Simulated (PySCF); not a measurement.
All of these have the formula C8H10. Theory: TDDFT PBE0/def2-SVPD, vertical, gas phase, core orbitals frozen in the response (PySCF 2.14.0, density-fitted response routines). Geometries: PBE0-D3(BJ)/def2-SVP; one conformer of each isolated species. Triplets are in the Tamm–Dancoff approximation.

A. `C=C1CC(C#CC)C1`
B. `C[C@H]1[C@H]2C=C[C@@H]1C=C2`
C. `C[C@H]1CC12C=CC=C2`

Lowest singlet levels (six at most, fewer where fewer were computed) with oscillator strengths:

1. 4.76 eV (f 0.053); 5.93 eV (f 0.187); 6.00 eV (f 0.016); 6.44 eV (f 0.010); 6.57 eV (f 0.012); 6.64 eV (f 0.008); T1 2.95 eV
2. 4.95 eV (f 0.000); 5.71 eV (f 0.011); 6.29 eV (f 0.018); 6.85 eV (f 0.120); 6.91 eV (f 0.021); 7.00 eV (f 0.013)
3. 6.32 eV (f 0.001); 6.35 eV (f 0.000); 6.37 eV (f 0.015); 6.55 eV (f 0.009); 6.56 eV (f 0.002); 6.73 eV (f 0.058)

Question: Which spectrum belongs to which structure?

Answer: 1 = C, 2 = B, 3 = A.
- A: S1 at 6.32 eV, HOMO-1→LUMO (51%), HOMO-1→LUMO+1 (12%), HOMO-2→LUMO+3 (12%); Löwdin shares by element: HOMO carbon 67% or more (atoms not listed hold the other 33%); LUMO carbon 67% or more (atoms not listed hold the other 33%); HOMO -7.08 and LUMO 0.15 eV.
- B: S1 at 4.95 eV, HOMO→LUMO (98%); Löwdin shares by element: HOMO carbon 85% or more; LUMO carbon 67% or more (atoms not listed hold the other 33%); HOMO -6.47 and LUMO -0.39 eV; point group Cs, 1 of its 6 listed states under f = 0.0005.
- C: S1 at 4.76 eV, HOMO→LUMO (99%); Löwdin shares by element: HOMO carbon 86% or more; LUMO carbon 66% or more (atoms not listed hold the other 34%); HOMO -6.13 and LUMO -0.62 eV.

Timing: 3 timed runs behind this (TDDFT PBE0/def2-SVPD; inputs of 18 atoms) needed 62 to 71 s of wall time each, on one thread of Arm Neoverse V1 (where recorded). Some hosts were shared, so the times are rough.
